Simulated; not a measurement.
Input and output for cis-TiMe2(acac)2 (C12H20O4Ti).

```yaml
crystal:
  periodic: [false, false, false]
  atoms:
    - {symbol: Ti, position_ang: [1.085589, 0.075190, 0.792010]}
    - {symbol: C, position_ang: [0.572949, -0.367258, 2.784170]}
    - {symbol: H, position_ang: [1.476990, -0.842894, 3.222424]}
    - {symbol: H, position_ang: [-0.296717, -1.042665, 2.885937]}
    - {symbol: H, position_ang: [0.366958, 0.599289, 3.292768]}
    - {symbol: C, position_ang: [3.154197, 0.316011, 0.987298]}
    - {symbol: H, position_ang: [3.649839, -0.650909, 1.215901]}
    - {symbol: H, position_ang: [3.370695, 1.040777, 1.801855]}
    - {symbol: H, position_ang: [3.566504, 0.720251, 0.036728]}
    - {symbol: O, position_ang: [-1.177223, -0.067049, 0.637102]}
    - {symbol: C, position_ang: [-1.989783, 0.849143, 0.355258]}
    - {symbol: C, position_ang: [-3.454832, 0.483100, 0.217095]}
    - {symbol: C, position_ang: [-1.617844, 2.229943, 0.185252]}
    - {symbol: C, position_ang: [-0.330741, 2.710796, 0.405483]}
    - {symbol: C, position_ang: [0.001357, 4.175011, 0.290464]}
    - {symbol: O, position_ang: [0.671873, 1.945212, 0.732528]}
    - {symbol: H, position_ang: [-3.941787, 1.036357, -0.610327]}
    - {symbol: H, position_ang: [-3.552733, -0.606680, 0.059480]}
    - {symbol: H, position_ang: [-3.992992, 0.750059, 1.151666]}
    - {symbol: H, position_ang: [-2.404238, 2.953227, -0.070883]}
    - {symbol: H, position_ang: [-0.876786, 4.789939, 0.021868]}
    - {symbol: H, position_ang: [0.795390, 4.313247, -0.472333]}
    - {symbol: H, position_ang: [0.422452, 4.535097, 1.251847]}
    - {symbol: O, position_ang: [1.089691, -1.914143, 0.546795]}
    - {symbol: C, position_ang: [0.578481, -2.692924, -0.335394]}
    - {symbol: C, position_ang: [0.553246, -4.158125, 0.017977]}
    - {symbol: C, position_ang: [0.106297, -2.240400, -1.585305]}
    - {symbol: C, position_ang: [0.282927, -0.900497, -1.993053]}
    - {symbol: C, position_ang: [-0.006620, -0.476871, -3.411672]}
    - {symbol: O, position_ang: [0.721676, 0.014863, -1.211794]}
    - {symbol: H, position_ang: [0.156805, -4.790134, -0.797362]}
    - {symbol: H, position_ang: [1.577849, -4.490524, 0.282213]}
    - {symbol: H, position_ang: [-0.067331, -4.298296, 0.927158]}
    - {symbol: H, position_ang: [-0.285005, -2.971993, -2.303978]}
    - {symbol: H, position_ang: [-0.427558, -1.294577, -4.024853]}
    - {symbol: H, position_ang: [0.929335, -0.113229, -3.884336]}
    - {symbol: H, position_ang: [-0.708920, 0.381624, -3.400008]}
basis:
  gaussian: {orbitals: def2-TZVP, fitting: {mean_field: def2-universal-jkfit}, final_grid: {core_spheres: 5, valence_spheres: 4, degree: 11}}
hamiltonian: {xc: {name: r2SCANh}, dispersion: d3bj}
scf: {omitted_lower_state_checks: [starts]}
```

```sh
$ dft run in.yaml --threads 2 --pin off --events-out ev --progress --plain --max-ram 22528MiB --backend cuda --devices 0, --max-vram 18GiB
```

Shortened log:

```
Warning: the engine holds no damping parameters fitted to this dispersion correction and functional, so the run takes those fitted to r2scanh beside the three-body term, which d3bj leaves out (hamiltonian.dispersion, under Limitations)
Functional definition: r2SCANh
  name "r2SCANh"
  cite "Bursch, Neugebauer, Ehlert & Grimme, J. Chem. Phys. 156, 134105 (2022) doi:10.1063/5.0086040"
  cite "Furness, Kaplan, Ning, Perdew & Sun, J. Phys. Chem. Lett. 11, 8208 (2020) doi:10.1021/acs.jpclett.0c02405"
  cite "Furness, Kaplan, Ning, Perdew & Sun, J. Phys. Chem. Lett. 11, 9248 (2020) doi:10.1021/acs.jpclett.0c03077"
  parent r2scan
  parameter a = 0.1
  parameter k0 = 0.174
  parameter k1 = 0.065
  parameter a1 = 4.9479
  exchange = (1 - a)*r2scan_x(k0 = k0, k1 = k1, a1 = a1) + a*exact_x
  correlation = r2scan_c
these checks for a lower state are left out or cut short: starts
1832 factors; integrals over basis functions are off by at most 8.7e-1 eV
mean field evaluation 1: about -44032.4416 eV, gradient 1.4e2 eV
mean field evaluation 2: about -43615.3927 eV, gradient 5.3e2 eV
mean field evaluation 4: about -43825.5172 eV, gradient 3.6e2 eV
mean field evaluation 8: about -44072.0787 eV, gradient 3.5e0 eV
mean field -44072.09597333 eV, -1619.6196538804 hartree, gradient 7.5e-5 eV, S^2 0.000000; 0 other end points of the search recorded, 0 dependent functions left out
reference -44072.09598063 eV, -1619.6196541487 hartree; 73, 73 occupied and 588, 588 virtual orbitals, 1832 factors
Total energy: -44072.51585567 eV, -1619.6350842717 hartree
Checks for a lower state left out: starts
```

It took 5.5 s on 2 threads of AMD EPYC 7R13 on a shared host and a share (18 GiB) of an NVIDIA H100 80GB HBM3, peak host memory 1 GiB.
